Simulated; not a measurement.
A set of 12 reactions (ligand exchange), with CCSD(T)/CBS values in kJ/mol:

```json
{"reaction": "`O=C[NH][GeH3]` + `[GeH3][TeH]` → `[GeH3][Te][GeH3]` + `NC=O`", "ΔE": "-54.7"}
{"reaction": "`B[Te][SiH2]N` + `BNC` → `BN(C)[SiH2]N` + `B[TeH]`", "ΔE": "11.9"}
{"reaction": "`N[Si](N)(F)[SiH3]` + `NCS` → `NCS[SiH3]` + `N[SiH](N)F`", "ΔE": "-66.1"}
{"reaction": "`CSCS[SiH3]` + `[OH][InH][Br]` → `[SiH3][O][InH][Br]` + `CSCS`", "ΔE": "-49.5"}
{"reaction": "`C=C=C[SiH2]C` + `[SiH3][TeH]` → `C[SiH2][Te][SiH3]` + `C=C=C`", "ΔE": "-55.3"}
{"reaction": "`[SiH3]C1=CN1` + `C[O][Ga]([OH])[Br]` → `C[O][Ga]([Br])[O][SiH3]` + `C1=CN1`", "ΔE": "-67.0"}
{"reaction": "`C[C](=N)[GeH3]` + HCl → `[Cl][GeH3]` + `CC=N`", "ΔE": "-84.6"}
{"reaction": "`O[SiH2][GeH2][OH]` + `NCF` → `[OH][GeH2][NH]CF` + `O[SiH3]`", "ΔE": "-19.6"}
{"reaction": "`[SiH3]/C=C/[SiH3]` + `OC([SiH3])S` → `[SiH3]OC([SiH3])S` + `C=C[SiH3]`", "ΔE": "-101.9"}
{"reaction": "`O[SiH](Cl)Br` + HCl → `O[SiH](Cl)Cl` + HBr", "ΔE": "-4.3"}
{"reaction": "`B[CH](C)[ZnH]` + `C=C(S)Cl` → `BSC(=C)Cl` + `C[CH2][ZnH]`", "ΔE": "-38.9"}
{"reaction": "`N[Si@H](O)N[Si@@H](N)F` + `[SiH3]S` → `N[SiH](O)S[SiH3]` + `N[SiH](N)F`", "ΔE": "10.0"}
```

Gas-phase electronic energies from the program, PBE0-D4/def2-TZVP geometries. CBS: MP2 limit from def2 TZ/QZ plus the TZ coupled-cluster correction, frozen cores. This one scheme is used for every species. DFT in def2-TZVPP. B3LYP here is the variant with VWN-RPA as its local correlation; programs differ in this. def2 core potentials past Kr. For Br, Ga, Ge, In, Te outer-core shells are correlated without core-valence functions, which leaves a few kJ/mol of doubt a bond. Scalar relativity is left out up to krypton. Each species was taken in one conformer, which may not be the lowest.

(1) Give the mean, mean absolute and largest difference (level minus CCSD(T)/CBS, kJ/mol) for: PBE-D4, r2SCAN-D4, B3LYP-D4, ωB97M-V, B2PLYP, PBE, r2SCAN, PBE0, HF/def2-TZVPP, MP2/def2-TZVPP, CCSD(T)/def2-TZVPP, HF/def2-QZVPP, HF/CBS(def2), CCSD/CBS(def2). (Best estimate.)

The largest T1 diagnostic in the set is 0.016, for `NC=O` (customary mark 0.02).

CCSD(T)/CBS is a level of theory with its own doubt, and the functionals carry their triple-zeta basis error, so these figures describe this set and don't rank the functionals.

Results:

(1) Computed: 
```tsv
level	mean	mean absolute	largest
PBE-D4	6.5	9.1	19.2
r2SCAN-D4	1.4	3.9	7.3
B3LYP-D4	0.1	3.4	6.8
ωB97M-V	-0.4	2.3	-7.3
B2PLYP	-1.2	3.3	-9.1
PBE	6.4	9.7	19.4
r2SCAN	1.4	4.1	7.9
PBE0	3.3	7.2	15.3
HF/def2-TZVPP	-9.2	11.8	-32.8
MP2/def2-TZVPP	-2.1	2.4	-9.8
CCSD(T)/def2-TZVPP	0.3	3.5	7.6
HF/def2-QZVPP	-9.5	12.3	-33.6
HF/CBS(def2)	-9.6	12.3	-33.7
CCSD/CBS(def2)	-1.2	1.5	-5.0
```

Wall times of runs on species here (2 to 15 atoms): PBE-D4/def2-TZVPP single point (46 runs), 0.25 to 7 s each on 2 to 4 threads, plus one NVIDIA H100 GPU for 2 of the runs; r2SCAN-D4/def2-TZVPP single point (46 runs), 0.55 to 11 s each on 2 to 4 threads, plus one NVIDIA H100 GPU for 2 of the runs; PBE0-D4/def2-TZVP relaxation (46 runs), 0.65 s to 2 min each on 2 to 4 threads, plus one NVIDIA H100 GPU for 4 of the runs; CCSD(T)/def2-QZVPP single point (6 runs), 0.95 s to 7.5 min each on 2 to 4 threads, plus one NVIDIA H100 GPU for 2 of the runs. They ran on various AMD EPYC, Arm Neoverse and Intel Xeon processors (where recorded). Some hosts and some GPUs were shared, so the times are rough. The program was a development build.
